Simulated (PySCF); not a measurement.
Diagnose this run.

A core-ionisation job on C3H2F4, SMILES `C=C(F)C(F)(F)F`. The calculation used PySCF 2.14.0, delta-SCF UKS HF, pcX-2 on the ionised atom, pcseg-1 elsewhere, spin-free X2C.

Driver input (Å, PBE0-D3(BJ)/def2-SVP geometry):

```
{"job": {"kind": "xps", "xc": "HF"}, "charge": 0, "multiplicity": 1}
C      0.9873    -0.1504    -1.0394
C      0.4207     0.3562     0.0455
F      0.9444     1.3578     0.7393
C     -0.8788    -0.1085     0.6515
F     -1.7662     0.8846     0.6817
F     -0.6958    -0.5223     1.9046
F     -1.4001    -1.1128    -0.0481
H      1.9315     0.2548    -1.4063
H      0.5090    -0.9731    -1.5687
```

Output:

```
ground state, core basis on atom 0 (C), 139 functions
  cycle   1  E = -512.52559697  |g| = 1.02e+00
  cycle   2  E = -512.67820258  |g| = 6.33e-01
  cycle   3  E = -512.74729176  |g| = 7.81e-02
  cycle   4  E = -512.74920396  |g| = 2.30e-02
  cycle   5  E = -512.74939673  |g| = 4.86e-03
  cycle   6  E = -512.74941105  |g| = 1.85e-03
  cycle   7  E = -512.74941260  |g| = 6.30e-04
  cycle   8  E = -512.74941282  |g| = 2.12e-04
  E(ground) = -512.74941282 Eh
hole in C 1s of atom 0
  cycle   1  E = -501.46924976  |g| = 1.49e+00
  cycle   2  E = -501.80274352  |g| = 8.25e-01
  cycle   3  E = -502.02123837  |g| = 1.24e-01
  cycle   4  E = -502.02865286  |g| = 3.85e-02
  cycle   5  E = -502.02985154  |g| = 2.21e-02
  cycle   6  E = -502.03107870  |g| = 1.55e-02
  cycle   7  E = -502.03183881  |g| = 1.18e-02
  cycle   8  E = -502.03266468  |g| = 8.63e-03
  cycle   9  E = -502.03329019  |g| = 3.49e-03
  cycle  10  E = -502.03335488  |g| = 1.50e-03
  cycle  11  E = -502.03336076  |g| = 5.28e-04
  cycle  12  E = -502.03336125  |g| = 2.13e-04
  E(ion) = -502.03336125 Eh   <S^2> = 0.9154   hole on atom = 1.000   binding energy = 291.599 eV
ground state, core basis on atom 1 (C), 139 functions
  cycle   1  E = -512.75849906  |g| = 3.73e-02
  cycle   2  E = -512.75871584  |g| = 9.60e-03
  cycle   3  E = -512.75873533  |g| = 5.06e-03
  cycle   4  E = -512.75874080  |g| = 6.57e-04
  cycle   5  E = -512.75874104  |g| = 2.80e-04
  E(ground) = -512.75874104 Eh
hole in C 1s of atom 1
  cycle   1  E = -501.38649959  |g| = 1.50e+00
  cycle   2  E = -501.67889247  |g| = 9.12e-01
  cycle   3  E = -501.93519329  |g| = 1.52e-01
  cycle   4  E = -501.94543741  |g| = 4.73e-02
  cycle   5  E = -501.94705636  |g| = 2.56e-02
  cycle   6  E = -501.94839867  |g| = 1.78e-02
  cycle   7  E = -501.94949502  |g| = 1.35e-02
  cycle   8  E = -501.95059443  |g| = 9.87e-03
  cycle   9  E = -501.95132074  |g| = 4.57e-03
  cycle  10  E = -501.95145978  |g| = 2.02e-03
  cycle  11  E = -501.95147321  |g| = 1.01e-03
  cycle  12  E = -501.95147604  |g| = 5.43e-04
  cycle  13  E = -501.95147677  |g| = 2.59e-04
  E(ion) = -501.95147677 Eh   <S^2> = 0.9498   hole on atom = 1.000   binding energy = 294.081 eV
ground state, core basis on atom 2 (F), 139 functions
  cycle   1  E = -512.80296256  |g| = 4.22e-02
  cycle   2  E = -512.80310964  |g| = 1.13e-02
  cycle   3  E = -512.80312923  |g| = 5.83e-03
  cycle   4  E = -512.80313459  |g| = 8.89e-04
  cycle   5  E = -512.80313504  |g| = 2.33e-04
  E(ground) = -512.80313504 Eh
hole in F 1s of atom 2
  cycle   1  E = -486.43598053  |g| = 2.56e+00
  cycle   2  E = -487.09819823  |g| = 1.17e+00
  cycle   3  E = -487.32385826  |g| = 8.78e-02
  cycle   4  E = -487.32620977  |g| = 2.40e-02
  cycle   5  E = -487.32652007  |g| = 1.12e-02
  cycle   6  E = -487.32663375  |g| = 4.31e-03
  cycle   7  E = -487.32664957  |g| = 1.40e-03
  cycle   8  E = -487.32665283  |g| = 9.02e-04
  cycle   9  E = -487.32665505  |g| = 7.91e-04
  cycle  10  E = -487.32665751  |g| = 7.45e-04
  cycle  11  E = -487.32666298  |g| = 6.69e-04
  cycle  12  E = -487.32667826  |g| = 3.86e-04
  E(ion) = -487.32667826 Eh   <S^2> = 0.7635   hole on atom = 1.000   binding energy = 693.250 eV
ground state, core basis on atom 3 (C), 139 functions
  cycle   1  E = -512.76362400  |g| = 7.00e-02
  cycle   2  E = -512.76414799  |g| = 3.71e-02
  cycle   3  E = -512.76435296  |g| = 5.28e-03
  cycle   4  E = -512.76435859  |g| = 8.42e-04
  cycle   5  E = -512.76435884  |g| = 3.22e-04
  E(ground) = -512.76435884 Eh
hole in C 1s of atom 3
  cycle   1  E = -501.22511962  |g| = 1.48e+00
  cycle   2  E = -501.48539829  |g| = 9.27e-01
  cycle   3  E = -501.73054320  |g| = 1.99e-01
  cycle   4  E = -501.74486851  |g| = 4.75e-02
  cycle   5  E = -501.74630369  |g| = 2.26e-02
  cycle   6  E = -501.74712960  |g| = 1.46e-02
  cycle   7  E = -501.74764641  |g| = 9.05e-03
  cycle   8  E = -501.74789022  |g| = 4.34e-03
  cycle   9  E = -501.74795674  |g| = 2.55e-03
  cycle  10  E = -501.74797783  |g| = 2.31e-03
  cycle  11  E = -501.74800398  |g| = 2.23e-03
  cycle  12  E = -501.74803291  |g| = 2.18e-03
  cycle  13  E = -501.74809439  |g| = 2.08e-03
  cycle  14  E = -501.74829034  |g| = 1.60e-03
  cycle  15  E = -501.74837215  |g| = 1.22e-03
  cycle  16  E = -501.74834340  |g| = 1.22e-03
  cycle  17  E = -501.74837209  |g| = 2.63e-04
  cycle  18  E = -501.74837288  |g| = 2.44e-04
  E(ion) = -501.74837288 Eh   <S^2> = 0.8791   hole on atom = 1.000   binding energy = 299.760 eV
ground state, core basis on atom 4 (F), 139 functions
  cycle   1  E = -512.80215191  |g| = 4.14e-02
  cycle   2  E = -512.80226930  |g| = 1.03e-02
  cycle   3  E = -512.80228279  |g| = 5.15e-03
  cycle   4  E = -512.80228663  |g| = 6.81e-04
  cycle   5  E = -512.80228685  |g| = 1.95e-04
  E(ground) = -512.80228685 Eh
hole in F 1s of atom 4
  cycle   1  E = -486.42519839  |g| = 2.56e+00
  cycle   2  E = -487.08285456  |g| = 1.16e+00
  cycle   3  E = -487.30389632  |g| = 9.41e-02
  cycle   4  E = -487.30625867  |g| = 2.98e-02
  cycle   5  E = -487.30662203  |g| = 1.29e-02
  cycle   6  E = -487.30675112  |g| = 3.92e-03
  cycle   7  E = -487.30676513  |g| = 1.24e-03
  cycle   8  E = -487.30676723  |g| = 7.04e-04
  cycle   9  E = -487.30676841  |g| = 5.11e-04
  cycle  10  E = -487.30676926  |g| = 4.65e-04
  E(ion) = -487.30676926 Eh   <S^2> = 0.7616   hole on atom = 1.000   binding energy = 693.768 eV
```

The program numbers atoms from 0.

Question: Do all binding energies of this run deserve the same trust?

Answer: No. Every hole passed the driver's convergence checks (|g| < 5e-4, core orbital emptied to over 0.9), but ⟨S²⟩ is 0.950 for C1s on atom 1, 0.915 for C1s on atom 0 and 0.879 for C1s on atom 3, against 0.75 for a pure doublet, so the unrestricted ion state holds higher spin components.

Question: What would you do next?

Answer: Recompute such holes with a restricted open-shell or spin-projected scheme and compare; until then these binding energies are doubtful.

Hardware: an Arm Neoverse N1 with one thread, shared host with 64 logical CPUs at a one-minute load of 59. Cost: 41 s, 0.52 GiB resident at most.
